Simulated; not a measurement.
Reactions of CH5FGeOS (`C[O][GeH]([F])[SH]`).

Program: an electronic-structure code. Geometries: PBE0-D4/def2-TZVP. ΔE: electronic, gas phase. CCSD(T)/CBS is the MP2 limit (def2-TZVPP, def2-QZVPP) plus CCSD(T) − MP2 in def2-TZVPP, frozen cores. This one scheme is used for every species, atoms too. No spin–orbit coupling; open shells (•) take unrestricted orbitals. Spin–orbit coupling would lower the free atoms: a little for Cl. Bonds to Ge, Se are less sure, by a few kJ/mol each and by 10 to 20 or more in all where they break to atoms, as the def2 sets lack core-valence functions. Scalar relativity is left out up to krypton. One conformer a species, not always the lowest.

Task: Order these by ΔE at CCSD(T)/CBS, lowest first. (Estimate.)
A. `C[O][GeH]([F])[SH]` + H₂Se → `C[O][GeH]([F])[SeH]` + H₂S
B. `C[O][GeH]([F])[SH]` + CH₄ → `C[O][GeH]([CH3])[SH]` + H–F
C. `C[O][GeH]([F])[SH]` + `[GeH3][CH]=[Se]` → `[CH3][GeH2][CH]=[Se]` + `[OH][GeH]([F])[SH]`
D. `C[O][GeH]([F])[SH]` + Cl• → `C[O][Ge]([F])[SH]`• + HCl
E. `C[O][GeH]([F])[SH]` + `C#N` → `C[O][GeH]([F])[C]#N` + H₂S
F. `C[O][GeH]([F])[SH]` → `[CH2]` (triplet) + `[OH][GeH]([F])[SH]`
G. `C[O][GeH]([F])[SH]` + H₂ → `[F][GeH2][SH]` + CH₃OH
H. `C[O][GeH]([F])[SH]` + H₂O → `[OH][GeH]([F])[SH]` + CH₃OH

Result: C (-0.97 eV), D (-0.80 eV), A (-0.11 eV), H (+0.05 eV), G (+0.28 eV), E (+0.44 eV), B (+0.76 eV), F (+3.93 eV).

Largest T1 diagnostic: 0.015, for `C[O][Ge]([F])[SH]`•.

Wall-clock times of runs on species here (2 to 13 atoms): PBE0-D4/def2-TZVPP single point (19 runs), 0.05 to 8.5 s each on 2 to 4 threads, plus one NVIDIA H100 GPU for one of the runs; MP2/def2-QZVPP single point (9 runs), 4.9 to 41 s each on 2 to 4 threads, plus one NVIDIA H100 GPU for 4 of the runs. They ran on various AMD EPYC, Arm Neoverse and Intel Xeon processors (where recorded). Some hosts and some GPUs were shared, and the program was a development build.
